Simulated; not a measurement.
The numbers below are computed, except where a source is named.
Tl50+, configuration [Ar] 3d10 4s2 4d1 (not the ground configuration). Level of theory: scalar-relativistic Kohn-Sham, r2SCAN, spin-polarised, spherical densities, finite nucleus; open shells are filled with parallel spins first (spin-orbit coupling, left out, can overturn this in heavy ions); meta-GGA in the generalised Kohn-Sham scheme; Fermi nuclear charge, rms radius 5.4759 fm (a radial shooting solver on a logarithmic mesh with Libxc functionals).

Local quantities along the radius. ELF = 1/(1 + alpha^2) is the electron localisation function; alpha = (tau - tau_W)/tau_unif compares the Pauli kinetic energy density with that of the uniform gas (summed over spins); s = |grad rho|/(2 (3 pi^2)^(1/3) rho^(4/3)) is the reduced gradient. tau is taken from the large components.

r (bohr),ELF,alpha,s
0.001429,0.999,0.02419,0.7683
0.001611,0.999,0.02547,0.7334
0.001816,0.999,0.02702,0.7033
0.002048,0.999,0.02888,0.6776
0.002309,0.999,0.03114,0.6562
0.002582,0.999,0.03369,0.6398
0.002911,0.999,0.03704,0.6260
0.003283,0.998,0.04120,0.6160
0.003701,0.998,0.04641,0.6096
0.004173,0.997,0.05302,0.6069
0.004705,0.996,0.06151,0.6077
0.005305,0.995,0.07260,0.6123
0.005981,0.992,0.08728,0.6206
0.00669,0.989,0.1056,0.6316
0.007543,0.983,0.1321,0.6470
0.008505,0.972,0.1691,0.6656
0.009589,0.953,0.2213,0.6868
0.01081,0.919,0.2959,0.7088
0.01219,0.861,0.4025,0.7286
0.01374,0.766,0.5525,0.7408
0.0155,0.638,0.7540,0.7375
0.01733,0.509,0.9826,0.7116
0.01954,0.397,1.232,0.6516
0.02204,0.335,1.409,0.5595
0.02484,0.328,1.430,0.4520
0.02801,0.376,1.288,0.3569
0.03158,0.470,1.061,0.2971
0.03561,0.585,0.8424,0.2790
0.04015,0.682,0.6825,0.2955
0.04491,0.738,0.5965,0.3322
0.05063,0.754,0.5712,0.3848
0.05709,0.722,0.6202,0.4413
0.06437,0.634,0.7597,0.4878
0.07258,0.500,1.000,0.5017
0.08183,0.379,1.280,0.4573
0.09226,0.335,1.409,0.3579
0.104,0.387,1.258,0.2590
0.1164,0.507,0.9852,0.2211
0.1312,0.648,0.7376,0.2471
0.1479,0.739,0.5941,0.3221
0.1668,0.771,0.5452,0.4297
0.188,0.744,0.5866,0.5641
0.212,0.639,0.7513,0.7191
0.239,0.447,1.111,0.8656
0.2695,0.270,1.645,0.9387
0.3015,0.212,1.931,0.9180
0.3399,0.259,1.693,0.9190
0.3832,0.373,1.296,1.092
0.4321,0.437,1.136,1.500
0.4872,0.364,1.323,2.223
0.5493,0.194,2.040,3.479
0.6193,0.059,3.988,5.777
0.6983,0.011,9.600,10.29
0.781,0.001,26.11,19.02
0.8806,0.000,93.09,40.25
0.9929,0.000,413.2,94.94

On this mesh the ELF has minima near r = 0.025, 0.092, 0.30 bohr, which separate the shells, and maxima near 0.051 (0.75), 0.17 (0.77), 0.43 (0.44).

Timing: the calculation behind this needed 0.22 s on one thread of Arm Neoverse N1. The host was shared with other jobs.
